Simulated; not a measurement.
Isolated molecules relaxed with PBE0-D4/def2-TZVP; ΔE leaves out vibrations. CCSD(T)/CBS adds triple-zeta CCSD(T) − MP2 to the extrapolated MP2 energy (def2 sets, frozen cores). This one scheme is used for every species. Functionals use def2-TZVPP. B3LYP here is the variant with VWN-RPA as its local correlation; programs differ in this. One conformer a species, not always the lowest.

`CO[SiH](O)F` + H₂S → `CO[SiH](O)S` + H–F  (ligand exchange at the Si–F bond)

```csv
level,ΔE (kcal/mol)
B3LYP-D4,23.8
PBE,21.3
r2SCAN,23.8
CCSD/def2-TZVPP,24.8
HF/def2-QZVPP,30.1
SCS-MP2/def2-QZVPP,24.0
MP2/CBS(def2),21.5
CCSD/CBS(def2),23.9
```

Question: What does CCSD(T)/CBS give? (Best estimate.)

Answer: the program gave: +22.8 kcal/mol. The listed levels differ from it by 1.0, -1.5, 1.0, 2.0, 7.3, 1.2, -1.3, 1.1 kcal/mol.

Largest T1 diagnostic among the species: 0.011.

The D4 term adds −2.2 kcal/mol with B3LYP and −1.2 kcal/mol with PBE0; it sums over pairs of atoms, weighted by their polarisabilities, and B3LYP, whose exchange is more repulsive, gets the larger term. In def2-TZVPP, CCSD(T) changes the Hartree–Fock value by −5.8 kcal/mol (the triples alone add −1.1 kcal/mol) and MP2 changes it by −7.1 kcal/mol.

CCSD(T)/CBS has its own doubt, a few kJ/mol and more with outer-core shells, so smaller differences from it don't rank the levels.

Wall times of runs on species here (2 to 11 atoms): PBE0-D4/def2-TZVPP single point (4 runs), 0.15 to 3.6 s each; CCSD(T)/def2-TZVPP single point (4 runs), 0.25 s to 3.3 min each. They ran on 2 to 4 threads of Arm Neoverse V1 (where recorded). Some hosts were shared, so the times are rough. The program was a development build.
